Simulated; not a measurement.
C₁₀H₁₂RuSi⁻, that is RuCp(C5H4SiH3) with one electron more, relaxed as a doublet with UKS r2SCAN-D4/def2-SVP, starting from the r2SCAN-D4/def2-SVP geometry of the neutral singlet. Force threshold 0.03 eV/Å.

In the def2 sets Ru takes a core potential; there is no spin–orbit coupling. The highest occupied level of the relaxed charge -1 doublet lies above zero (up to 2.22 eV). By energy differences it is unbound by 0.88 eV (each at its own geometry, against the charge 0 singlet, at PBE0-D4/def2-TZVP) and held by the finite basis.

Start:

Cartesian coordinates in Å:
```
Ru 0.0898 -0.0911 -0.5001
C 1.7642 0.0806 -1.8797
C 2.2261 0.3296 -0.5427
C 1.5265 1.4786 -0.0398
C 0.6317 1.9399 -1.0645
C 0.7791 1.0756 -2.2022
H 2.1084 -0.7176 -2.5388
H 2.9827 -0.2456 -0.0072
H 1.6589 1.9288 0.9455
H -0.0329 2.8021 -0.9940
H 0.2448 1.1657 -3.1491
C -1.0801 -0.6323 1.2492
Si -0.7925 0.2431 2.8688
C -1.9630 -0.2109 0.1837
C -1.7952 -1.0970 -0.9313
C -0.8086 -2.0754 -0.5748
C -0.3679 -1.7929 0.7603
H 0.6190 0.0248 3.3089
H -1.6941 -0.2563 3.9562
H -1.0433 1.7065 2.6999
H -2.6459 0.6393 0.2218
H -2.3280 -1.0398 -1.8811
H -0.4589 -2.8936 -1.2053
H 0.3791 -2.3618 1.3163
```

```
step  energy (eV)  largest force component (eV/Å)  SCF passes
   1  -21010.0420                           1.748          29
   2  -21010.5425                           1.165          35
   3  -21010.6132                           0.345          30
   4  -21010.6339                           0.161          30
   5  -21010.6541                           0.216          31
   6  -21010.6597                           0.076          26
   7  -21010.6642                           0.079          26
   8  -21010.6656                           0.050          25
   9  -21010.6671                           0.075          25
  10  -21010.6674                           0.046          27
  11  -21010.6676                           0.016          27
```

Force components are those of the run's own axes.

End:

```xyz
24

Ru    0.142   -0.080   -0.628
C     1.864    0.097   -2.094
C     2.296    0.349   -0.741
C     1.644    1.540   -0.267
C     0.715    1.940   -1.288
C     0.889    1.079   -2.431
H     2.215   -0.711   -2.738
H     3.063   -0.214   -0.206
H     1.797    2.024    0.699
H     0.055    2.810   -1.245
H     0.356    1.158   -3.380
C    -1.125   -0.622    1.428
Si   -1.077    0.029    3.126
C    -1.861   -0.107    0.277
C    -1.779   -1.029   -0.832
C    -0.791   -2.013   -0.484
C    -0.298   -1.664    0.830
H     0.275   -0.193    3.760
H    -2.028   -0.520    4.192
H    -1.384    1.507    3.160
H    -2.546    0.746    0.312
H    -2.380   -1.003   -1.744
H    -0.496   -2.881   -1.079
H     0.454   -2.244    1.373
```

By distances, no bond broke or formed. The bond that changes most is Ru1–C12, from 2.17 to 2.47 Å (atoms count from 1).

No frequencies were taken in this run, so the end may be a saddle point.

It took 51 s on 2 threads of AMD EPYC 7R13 on a shared host and a share (18 GiB) of an NVIDIA H100 80GB HBM3, peak host memory 0.97 GiB.
